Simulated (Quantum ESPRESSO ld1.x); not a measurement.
Neutral neptunium, 93 electrons, occupied as [Rn] 5f4 6d1 7s2. Calculated with ld1.x of Quantum ESPRESSO 7.5: Dirac Kohn-Sham, PBE, spin-unpolarised, spherical densities, point nucleus; open shells fill j = l - 1/2 first.

Spin-orbit splittings of the eigenvalues, e(l+1/2) - e(l-1/2), with zeta = 2 splitting/(2l+1) and mean radii in bohr:

| shell | occ. | splitting (eV) | zeta (eV) | <r> j=l-1/2 | <r> j=l+1/2 |
|---|---|---|---|---|---|
| 2p | 6 | 4042 | 2695 | 0.04493 | 0.05531 |
| 3p | 6 | 934.1 | 622.7 | 0.1359 | 0.1546 |
| 3d | 10 | 188.2 | 75.29 | 0.1332 | 0.1387 |
| 4p | 6 | 244.9 | 163.2 | 0.3126 | 0.3493 |
| 4d | 10 | 44.85 | 17.94 | 0.3456 | 0.3566 |
| 4f | 14 | 11.80 | 3.371 | 0.3448 | 0.3502 |
| 5p | 6 | 58.67 | 39.12 | 0.6791 | 0.7583 |
| 5d | 10 | 8.721 | 3.488 | 0.8470 | 0.8749 |
| 5f | 4 | 0.9524 | 0.2721 | 1.404 | 1.457 |
| 6p | 6 | 9.532 | 6.355 | 1.613 | 1.859 |
| 6d | 1 | 0.5007 | 0.2003 | 3.155 | 3.404 |

The run behind this took 0.95 s of wall time on one thread of Intel Xeon at 2.6 GHz. The host was shared with other jobs, which can slow a run.
